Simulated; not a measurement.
Numerical settings for the mendelevium ion Md26+, [Xe] 4f14 5d7. All-electron calculation, Dirac Kohn-Sham, PBE, spin-unpolarised, spherical densities, point nucleus; open shells fill j = l - 1/2 first. Program: a radial shooting solver on a logarithmic mesh with Libxc functionals. The defaults (mesh step 0.008 in ln r, mesh end at 40 bohr or more with all orbitals vanishing there, Anderson mixing 0.5 over 9 steps, residual threshold near 1e-9 with the energy settled to 1e-9 hartree or 1e-11 of itself, here a cap of 69 iterations) give E = -35600.514 hartree and 5d5/2 at -743.02 eV in 15 iterations. Run on one thread of a shared host, so times are rough (Intel(R) Xeon(R) 6975P-C): 0.14 s of CPU time, 0.14 s wall, 15 iterations on 2476 mesh points. Changes against that run (0 stands for a change within the tolerance of the run):

setting                    iterations  converged  E (mhartree)  e(5d5/2) (meV)  CPU (s)
mesh step in ln r 0.005            15        yes             0               0     0.21
mesh step in ln r 0.05             15        yes        +0.744         -0.0904     0.03
mesh step in ln r 0.2               4         no      diverged               -     0.01
mesh end (bohr) 400                15        yes             0               0     0.14
mesh end (bohr) 12                 15        yes             0               0     0.14
residual threshold 1e-13           22        yes             0               0     0.17
residual threshold 0.001            9        yes             0          +0.664     0.11
mixing 1                           11        yes             0               0     0.11
linear mixing, mixing 0.5          31        yes             0               0     0.23
linear mixing, mixing 1            42        yes             0               0     0.33
mixing history 2                   22        yes             0               0     0.18
iteration cap 8                     8         no             0          +0.664     0.09

No run marked as converged misses the energy by more than 1 mhartree. A mesh that ends early acts as a hard wall.
